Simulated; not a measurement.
Compare A (`F[SiH2]C1[SiH2][SiH2]1`) with its isomer B (`FC1[SiH2][SiH2][SiH2]1`).

Computed with an electronic-structure code on PBE0-D4/def2-TZVP structures; ΔE is electronic, products minus reactants. CCSD(T)/CBS is the MP2 limit (def2-TZVPP, def2-QZVPP) plus CCSD(T) − MP2 in def2-TZVPP, frozen cores. DFT in def2-TZVPP. B3LYP here is the variant with VWN-RPA as its local correlation; programs differ in this. One conformer a species, not always the lowest. Close contacts that the SMILES don't draw, and that count in the energies: H···Si 1.63 Å in `F[SiH2]C1[SiH2][SiH2]1`.

(1) Which isomer does CCSD(T)/CBS put lower? Give the gap. (Best estimate.)

(2) Give E(B) − E(A) in kcal/mol with PBE0-D4, B3LYP-D4, B2PLYP, PBE-D4, HF/def2-TZVPP, r2SCAN-D4, MP2/def2-TZVPP. (An estimate is asked.)

Largest T1 diagnostic: 0.014.

## Answers

(1) The program gave: A, by 37.7 kcal/mol.

(2) The calculation gave: PBE0-D4 31.9, B3LYP-D4 34.7, B2PLYP 36.9, PBE-D4 30.7, HF/def2-TZVPP 35.6, r2SCAN-D4 34.0, MP2/def2-TZVPP 41.2. None reverses the order clearly.

From PBE to PBE0 (25 % exact exchange), in def2-TZVPP and without D4, E(B) − E(A) moves by +1.2 kcal/mol. In def2-TZVPP, CCSD(T) changes the Hartree–Fock value by +1.8 kcal/mol (the triples alone add −0.0 kcal/mol) and MP2 changes it by +5.6 kcal/mol.

Wall-clock times of runs on species here (12 atoms): PBE-D4/def2-TZVPP single point (2 runs), 2.7 to 2.8 s each; r2SCAN-D4/def2-TZVPP single point (2 runs), 4.4 to 5 s each; PBE0-D4/def2-TZVP relaxation (2 runs), 30 to 33 s each; PBE0-D4/def2-TZVP vibrational analysis, 2.8 min. They ran on 4 threads of AMD EPYC 7B13 or Intel Xeon at 2.6 GHz. The hosts were shared with other jobs. The program was a development build.
